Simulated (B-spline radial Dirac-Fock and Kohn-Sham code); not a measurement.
Magnetic form factor of the 5f shell of Pu¹⁰⁺

System: the Pu¹⁰⁺ ion, configuration [Xe] 4f14 5d10 5f2 6s2 6p2.

Input file task.json (cfg lists n, l and occupation; rrms is the nuclear radius in fm):

```json
{"items": [{
  "Z": 94,
  "q": 10,
  "cfg": [[1, 0, 2], [2, 0, 2], [2, 1, 6], [3, 0, 2], [3, 1, 6], [3, 2, 10], [4, 0, 2], [4, 1, 6], [4, 2, 10], [4, 3, 14], [5, 0, 2], [5, 1, 6], [5, 2, 10], [5, 3, 2], [6, 0, 2], [6, 1, 2]],
  "A": 244,
  "rrms": 5.8948,
  "do": ["scatter"],
  "s": [0.0, 0.08, 0.09, 0.11, 0.13, 0.16, 0.19, 0.22, 0.27, 0.32, 0.38, 0.45, 0.53, 0.64, 0.76, 0.9, 1.07, 1.27, 1.51, 1.8, 2.14, 2.55, 3.03],
  "pz": [0, 0.1, 0.2, 0.3, 0.4, 0.5, 0.6, 0.8, 1.0, 1.2, 1.4, 1.6, 1.8, 2.0, 2.5, 3.0, 4.0, 5.0, 7.0, 10.0, 15.0, 20.0, 30.0, 40.0, 60.0, 100.0],
  "hv_scatter": [1000, 5000, 8047.8, 10000, 17479.3, 50000, 100000, 500000]
}]}
```

Run with: `python xray_run.py task.json out`

Calculated with an atomic code on a B-spline grid, using Dirac-Fock densities. ⟨j_K⟩ is the integral of the 5f radial density with the spherical Bessel function j_K(4πsr), s = sin θ/λ.

```csv
s (Å⁻¹),⟨j0⟩,⟨j2⟩,⟨j4⟩,⟨j6⟩
0,1.0000,0.0000,0.0000,0.0000
0.08,0.9413,0.0232,0.0002,0.0000
0.09,0.9263,0.0290,0.0003,0.0000
0.11,0.8918,0.0423,0.0007,0.0000
0.13,0.8519,0.0573,0.0014,0.0000
0.16,0.7840,0.0822,0.0030,0.0001
0.19,0.7086,0.1086,0.0057,0.0002
0.22,0.6288,0.1350,0.0095,0.0004
0.27,0.4933,0.1752,0.0188,0.0012
0.32,0.3646,0.2064,0.0315,0.0029
0.38,0.2305,0.2280,0.0503,0.0065
0.45,0.1110,0.2303,0.0739,0.0134
0.53,0.0245,0.2082,0.0980,0.0245
0.64,-0.0252,0.1541,0.1182,0.0428
0.76,-0.0258,0.0913,0.1196,0.0614
0.9,-0.0024,0.0362,0.1011,0.0744
1.07,0.0226,0.0024,0.0674,0.0750
1.27,0.0329,-0.0060,0.0322,0.0611
1.51,0.0269,0.0015,0.0075,0.0381
```

Radial moments of the shell: ⟨r²⟩ = 1.280, ⟨r⁴⟩ = 2.585, ⟨r⁶⟩ = 7.606 in powers of bohr.
